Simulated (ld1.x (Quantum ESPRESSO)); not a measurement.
## An all-electron radial function and its pseudo partner (U (Z = 92))

Columns: radius, all-electron u(r) and pseudo u(r) of the 6d shell (level -5.18 eV) of uranium in the configuration [Xe] 4f14 5d10 6s2 5f3 6p6 6d1 7s1.5 7p0; LDA (PZ), scalar-relativistic, RRKJ scheme, ld1.x (Quantum ESPRESSO) 7.5.

| r (bohr) | all-electron | pseudo |
| --- | --- | --- |
| 0.168 | -0.0341 | -0.0010 |
| 0.335 | -0.1282 | -0.0079 |
| 0.503 | 0.1445 | -0.0258 |
| 0.670 | 0.2745 | -0.0582 |
| 0.838 | 0.2189 | -0.1069 |
| 1.005 | 0.0699 | -0.1704 |
| 1.172 | -0.1004 | -0.2456 |
| 1.340 | -0.2562 | -0.3275 |
| 1.508 | -0.3825 | -0.4089 |
| 1.675 | -0.4768 | -0.4825 |
| 1.842 | -0.5428 | -0.5430 |
| 2.010 | -0.5854 | -0.5868 |
| 2.178 | -0.6091 | -0.6127 |
| 2.345 | -0.6180 | -0.6221 |
| 2.512 | -0.6160 | -0.6188 |
| 2.680 | -0.6059 | -0.6068 |
| 2.848 | -0.5898 | -0.5899 |
| 3.015 | -0.5698 | -0.5698 |
| 3.182 | -0.5469 | -0.5469 |
| 3.350 | -0.5221 | -0.5221 |
| 3.518 | -0.4963 | -0.4963 |
| 3.685 | -0.4701 | -0.4701 |
| 3.852 | -0.4439 | -0.4439 |
| 4.020 | -0.4178 | -0.4178 |
| 4.188 | -0.3923 | -0.3923 |
| 4.355 | -0.3676 | -0.3676 |

Task: How many radial nodes do the two functions have?

Result: The all-electron 6d function has n − l − 1 = 3 (the table is too coarse to show those close to the nucleus); the pseudo-wave has 0, since the states of the same l below it are removed with the core.

Task: At about which radius was the pseudo-wave matched?

Result: 2.95 bohr, where the columns begin to agree (steps of 0.17 bohr).

Task: Where does each function peak?

Result: Outermost all-electron maximum near 2.35 bohr, pseudo maximum near 2.35 bohr (to the table’s step).

Task: Is the pseudo-wave norm-conserving?

Result: Yes: the RRKJ scheme keeps the norm inside the radius equal to the all-electron one, which fixes the energy derivative of the logarithmic derivative at the level.

Run time: the run behind this needed 2.3 s on one thread (processor not recorded).
